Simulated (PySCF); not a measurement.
Input of a run (PBE0-D3(BJ)/def2-SVP geometry optimisation, gas phase (PySCF 2.14.0)), started from GFN2-xTB:
```
{"job": {"xc": "PBE0", "basis": "def2-SVP", "d3": "d3bj", "grid": 1, "kind": "geom"}, "charge": 0, "multiplicity": 1}
C      1.872765     1.510803     0.807674
C      1.586562     0.328114     0.297192
C      0.690047     0.102660    -0.886065
C     -0.351802    -0.940974    -0.581280
C     -0.250580    -2.189902    -1.032541
C     -1.521682    -0.601217     0.280584
C     -1.677789     0.840956     0.687372
O     -2.312180    -1.448364     0.631738
H      1.466973     2.422186     0.398025
H      2.533209     1.622696     1.650393
H      2.009681    -0.571751     0.724250
H      1.305101    -0.258204    -1.715800
H      0.229418     1.043265    -1.190349
H     -1.001527    -2.919499    -0.778306
H      0.563567    -2.517594    -1.657045
H     -2.541640     0.938256     1.339799
H     -1.823810     1.462905    -0.193746
H     -0.785073     1.181982     1.206448
```

Output (energies in Eh, forces in Eh/bohr):
```
step   0  E = -347.28630695  max force = 0.012124
step   1  E = -347.28863042  max force = 0.002574
step   2  E = -347.28864948  max force = 0.001123
step   3  E = -347.28866262  max force = 0.001282
step   4  E = -347.28867561  max force = 0.000368
optimisation converged
```

Q: Summarise the run.

A: The energy falls by 1.5 kcal/mol over 5 energy and gradient evaluations, the largest force component goes from 0.0121 to 3.7e-04 Eh/bohr, and the atoms move by 0.056 Å rms after alignment. Among the bonds, C4–C6, C1–H9, C1–H10, C5–H14 and C5–H15 change most and about equally (+0.016 to +0.017 Å). Bonds longer at the end by more than 0.005 Å: 13 of 17; shorter: 0. Among the angles that change most is C2–C3–C4, from 111.0° to 113.0°. The energy never rose by more than 1e-6 Eh on the way. The first step brought 98 % of the lowering.

Q: What are the final bond lengths?

A: C1=C2 1.334 Å, C2–C3 1.503 Å, C3–C4 1.510 Å, C4=C5 1.339 Å, C4–C6 1.510 Å, C6–C7 1.507 Å, C6=O8 1.211 Å, C1–H9 1.095 Å, C1–H10 1.093 Å, C2–H11 1.097 Å, C3–H12 1.103 Å, C3–H13 1.102 Å, C5–H14 1.093 Å, C5–H15 1.093 Å, C7–H16 1.096 Å, C7–H17 1.102 Å, C7–H18 1.100 Å. Numbering counts from 1 in the input's order; the species is `C=CCC(=C)C(C)=O`.

The run used 162 basis functions and 36 SCF cycles in all. The run took about 2.3 min of CPU time (one thread, shared machine).

Not checked by PBE0-D3(BJ)/def2-SVP frequencies. One conformer, not necessarily the lowest.

The values belong to the conformer `[CH2:1]=[CH:2][CH2:3][C:4](=[CH2:5])[C:6]([CH3:7])=[O:8]`: C1–C2–C3–C4 -128°, C2–C3–C4–C5 -105°, C3–C4–C6–C7 11°.
